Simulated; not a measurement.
Problem. Numerical settings for neutral livermorium, [Rn] 5f14 6d10 7s2 7p4. Calculated with a radial shooting solver on a logarithmic mesh with Libxc functionals: scalar-relativistic Kohn-Sham, PBE, spin-polarised, spherical densities, finite nucleus; open shells are filled with parallel spins first (spin-orbit coupling, left out, can overturn this in heavy ions); Fermi nuclear charge, rms radius 6.12 fm (estimated from 0.836 A^(1/3) + 0.57 fm). The defaults (mesh step 0.008 in ln r, mesh end at 40 bohr or more with all orbitals vanishing there, Anderson mixing 0.5 over 9 steps, residual threshold near 1e-9 with the energy settled to 1e-9 hartree or 1e-11 of itself, here a cap of 88 iterations) give E = -51645.194 hartree and 7p at -4.555 eV in 14 iterations. Run on one thread of a shared host, so times are rough (Arm Neoverse N1): 0.49 s of CPU time, 0.5 s wall, 14 iterations on 2440 mesh points. One setting is changed at a time: mesh step in ln r 0.003; mesh step in ln r 0.05; mesh step in ln r 0.12; mesh end (bohr) 12; mesh end (bohr) 2; residual threshold 0.1; residual threshold 1e-05; mixing 1.5; linear mixing, mixing 0.8; linear mixing, mixing 0.05; mixing history 20; iteration cap 2. Which runs fail to converge, and which converge to a wrong energy?

Solution. Not converged within the cap: mesh step in ln r 0.12; linear mixing, mixing 0.8; linear mixing, mixing 0.05; iteration cap 2. Settled on a wrong energy, with an occupied level pushed above zero by the early mesh end: mesh end (bohr) 2 (+31.1 hartree). Apart from these: settings that end as converged yet miss the energy by more than 1 mhartree: mesh step in ln r 0.05 (+0.00143 hartree).
